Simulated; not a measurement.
Molecular dynamics of CH10BNSi2

Input file:

```yaml
crystal:
  periodic: [false, false, false]
  atoms:
    - { symbol: C, position_ang: [-1.913129, -0.036395, -0.864901] }
    - { symbol: Si, position_ang: [-0.060784, -0.075063, -0.476634] }
    - { symbol: Si, position_ang: [0.482121, -2.121282, 0.317322] }
    - { symbol: B, position_ang: [0.447332, 1.329766, 0.796408] }
    - { symbol: "N", position_ang: [1.550049, 2.144744, 0.569841] }
    - { symbol: H, position_ang: [-2.194525, -0.831695, -1.575788] }
    - { symbol: H, position_ang: [-2.516131, -0.175402, 0.048001] }
    - { symbol: H, position_ang: [-2.207158, 0.928148, -1.312066] }
    - { symbol: H, position_ang: [0.647788, 0.102974, -1.742689] }
    - { symbol: H, position_ang: [0.103586, -3.181936, -0.606343] }
    - { symbol: H, position_ang: [-0.173911, -2.40315, 1.58596] }
    - { symbol: H, position_ang: [1.916083, -2.242146, 0.54155] }
    - { symbol: H, position_ang: [-0.143598, 1.516486, 1.80017] }
    - { symbol: H, position_ang: [1.872691, 2.898359, 1.225856] }
    - { symbol: H, position_ang: [2.167687, 2.095794, -0.277289] }
magnetization:
  spin_polarized: true
basis:
  gaussian: { orbitals: STO-3G }
hamiltonian:
  xc: pbe
  dispersion: d4
md:
  timestep: 0.25
  n_steps: 150
  ensemble: nvt_langevin
  temperature: 2000.0
  initial_velocities: maxwell_boltzmann
  seed: 693057
  friction: 0.001
```

Run as:

```bash
$ dft run input.yaml --threads 1 --pin off --max-ram 2048MiB --backend cpu --events-out ev --progress --plain --runs-dir out
```

It starts from a relaxed structure.

Output, in part (step lines, the closing report, with atoms numbered from 0):

```
md step     0: t =     0.00 fs  T =  1866.7 K  F+E_penalty+E_count = -18886.43940905 eV  E_kin = 3.619280 eV  (23 SCF iters)
[... lines left out ...]
Total energy: -18885.17730162 eV, -694.0174650014 hartree
Atom 0 at    -1.852208    -0.094285    -1.176367 Å, force     1.777568     1.902933     3.011867 eV/Å
Atom 1 at     0.133648     0.004816    -0.649032 Å, force    -2.601758    -1.072929    -0.237716 eV/Å
Atom 2 at     0.461406    -1.967445     0.391298 Å, force    -0.870179     0.797862     1.091441 eV/Å
Atom 3 at     0.216271     1.298217     0.716762 Å, force    -0.228793     1.790089     0.823305 eV/Å
Atom 4 at     1.423835     1.825703     1.218368 Å, force     0.580703    -2.470899    -1.556820 eV/Å
Atom 5 at    -2.045625    -1.120294    -1.333308 Å, force    -0.779891    -1.922884    -0.492109 eV/Å
Atom 6 at    -2.632619     0.335637    -0.402941 Å, force     2.105762    -0.902946    -1.300955 eV/Å
Atom 7 at    -1.966119     0.457159    -2.078108 Å, force    -0.411949     0.724090    -1.593981 eV/Å
Atom 8 at     1.134579     0.081618    -1.677502 Å, force     0.030764     0.258071    -0.796440 eV/Å
Atom 9 at    -0.819435    -2.070413     1.102572 Å, force     0.279617    -0.535668    -0.134174 eV/Å
Atom 10 at     1.463363    -2.101407     1.448018 Å, force     0.124770     0.205845    -0.306258 eV/Å
Atom 11 at     0.622378    -3.035596    -0.529536 Å, force     0.043192    -0.836459    -0.505803 eV/Å
Atom 12 at    -0.838761     1.674688     1.097908 Å, force     0.352024     0.107093     0.512887 eV/Å
Atom 13 at     1.585505     2.171330     2.181304 Å, force     0.075336     0.626629     0.571909 eV/Å
Atom 14 at     2.262279     1.239645     0.855201 Å, force    -0.477165     1.329173     0.912845 eV/Å
Dipole moment:     0.435370     0.089466     0.140144 e Å
```

The steps, from the saved trajectory:

| time (fs) | T (K) | potential energy less start (eV) |
| --- | --- | --- |
| 0.0 | 1867 | 0.000 |
| 1.2 | 1650 | 0.388 |
| 2.5 | 1424 | 0.833 |
| 3.8 | 1418 | 0.855 |
| 5.0 | 1291 | 1.086 |
| 6.2 | 1051 | 1.559 |
| 7.5 | 943 | 1.764 |
| 8.8 | 1061 | 1.506 |
| 10.0 | 1074 | 1.432 |
| 11.2 | 974 | 1.577 |
| 12.5 | 1130 | 1.281 |
| 13.8 | 1281 | 1.011 |
| 15.0 | 1269 | 1.060 |
| 16.2 | 1227 | 1.183 |
| 17.5 | 1280 | 1.106 |
| 18.8 | 1365 | 0.929 |
| 20.0 | 1287 | 1.138 |
| 21.2 | 1170 | 1.361 |
| 22.5 | 1237 | 1.290 |
| 23.8 | 1183 | 1.349 |
| 25.0 | 1131 | 1.516 |
| 26.2 | 1116 | 1.569 |
| 27.5 | 1203 | 1.438 |
| 28.8 | 1237 | 1.364 |
| 30.0 | 1149 | 1.557 |
| 31.2 | 1156 | 1.556 |
| 32.5 | 1187 | 1.502 |
| 33.8 | 1149 | 1.561 |
| 35.0 | 1185 | 1.504 |
| 36.2 | 1251 | 1.341 |
| 37.5 | 1310 | 1.262 |

All steps were run. The mean temperature of the second half is 40 % below the set value. A run of 0.037 ps of so small a system gives no equilibrium averages. Limits of this set-up: minimal basis.

The same pairs are bonded in the first frame and the last. Pairs count as bonded within 1.25 times the sum of covalent radii (0.12 Å more for H–H).

Last frame:

```xyz
15
Properties=species:S:1:pos:R:3
C -1.852 -0.094 -1.176
Si 0.134 0.005 -0.649
Si 0.461 -1.967 0.391
B 0.216 1.298 0.717
N 1.424 1.826 1.218
H -2.046 -1.120 -1.333
H -2.633 0.336 -0.403
H -1.966 0.457 -2.078
H 1.135 0.082 -1.677
H -0.819 -2.070 1.103
H 1.463 -2.101 1.448
H 0.622 -3.036 -0.529
H -0.839 1.675 1.098
H 1.585 2.171 2.181
H 2.262 1.240 0.855
```

Run time: 6.2 min on 1 thread of Intel(R) Xeon(R) 6975P-C (Granite Rapids), with other jobs on the host, peak memory 0.15 GiB.
